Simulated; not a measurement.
The gradient vanishes at this geometry of [GeHF4]− (point group C4v).

```xyz
6

Ge     0.0070    -0.0214    -0.0730
F      1.4655    -0.4836     0.9109
F      0.7835     1.6152    -0.2389
F     -1.5832     0.8464    -0.2378
F     -0.9010    -1.2531     0.9108
H      0.2283    -0.7034    -1.4502
```
Charge -1, spin multiplicity 1.

**Question.** A frequency calculation with PBE/def2-TZVPD, restricted follows. What does it show?

**Answer.** First-order saddle, 83i cm⁻¹. Modes (cm⁻¹): 83i, 294, 294, 298, 337, 457 (the lowest ones). The lowest imaginary mode moves mainly F3, F4, F2, F5. Stepping along it and relaxing lowers the energy by 12.27 kJ/mol: the bonds are kept, in a shape that is trigonal bipyramidal, trans F/F (that point against this one: sorted bond angles differing by up to 36°), and the point group is then C2v (minimum).
